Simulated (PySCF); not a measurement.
A geometry optimisation on Ru(AsH3)2(CO)3 (`[O+]#[C-]->[Ru](<-[AsH3])(<-[AsH3])(<-[C-]#[O+])<-[C-]#[O+]`).

Computed with PBE0-D3(BJ)/def2-SVP geometry optimisation, gas phase, def2 core potentials past Kr (PySCF 2.14.0). Start geometry: GFN2-xTB. The input is one job of a driver script: a line of settings, then coordinates in Å.

Input:
```
{"job": {"xc": "PBE0", "basis": "def2-SVP", "d3": "d3bj", "grid": 1, "maxiter": 30, "shake": 0.03, "kind": "geom"}, "charge": 0, "multiplicity": 1}
Ru     0.061250    -0.072460     0.008050
As    -0.029640    -0.033050     2.330480
H      0.693960     0.931500     3.163990
H      0.542450    -1.170450     3.153530
H     -1.247500     0.131450     3.143800
As    -0.017740     0.018250    -2.353380
H      0.669150    -1.059100    -3.181070
H      0.633670     1.104630    -3.202980
H     -1.244330    -0.016250    -3.132050
C      1.913660     0.006080     0.018510
O      3.045500     0.018490    -0.000210
C     -0.917760     1.685130     0.028930
O     -1.581790     2.716980    -0.000790
C     -1.009630    -1.648980     0.026060
O     -1.544020    -2.688340     0.041130
```

Output:
```
step   0  E = -4908.57376165  max force = 0.113212
step   1  E = -4908.60210350  max force = 0.008285
step   2  E = -4908.60374562  max force = 0.007566
step   3  E = -4908.60399704  max force = 0.001304
step   4  E = -4908.60403899  max force = 0.000986
step   5  E = -4908.60406521  max force = 0.000522
step   6  E = -4908.60407145  max force = 0.000360
optimisation converged
```

Energies in Eh; «max force» is the largest Cartesian gradient component in Eh/bohr.

Task: Give the first gradient maximum in eV/Å.

Result: With 1 Eh/bohr = 51.422 eV/Å, 5.822 eV/Å.

Task: How much energy does the optimisation release, in kcal/mol?

Result: E(step 0) − E(last step) = 0.030310 Eh, which is 19.0 kcal/mol.

In short: final energy -4908.60407 Eh after 6 steps; dipole 0.02 D.

Task: Where do the atoms end?

Result: 0.074 Å rms from the input after alignment:
```
atom  x, y, z in Å
Ru1   -0.0059   -0.0063    0.0040
As2   -0.0061   -0.0041    2.4098
H3     0.7672    1.0620    3.1525
H4     0.5312   -1.2074    3.1507
H5    -1.3164    0.1319    3.1516
As6    0.0085   -0.0109   -2.4020
H7     0.7025   -1.1362   -3.1349
H8     0.6419    1.1448   -3.1422
H9    -1.3032   -0.0481   -3.1531
C10    1.9071   -0.0006    0.0097
O11    3.0603    0.0049    0.0126
C12   -0.9603    1.6518   -0.0042
O13   -1.5307    2.6540   -0.0141
C14   -0.9715   -1.6592    0.0036
O15   -1.5573   -2.6528   -0.0001
```

Task: Estimate the wall time. Hardware: an Arm Neoverse V1 with one thread, no GPU, shared host. And the peak memory of the process?

Result: About 4.9 min, with 1.3 GiB resident at the peak, the Python interpreter and its libraries included.
Labels such as C1 count atoms from 1, the log's own numbers from 0.
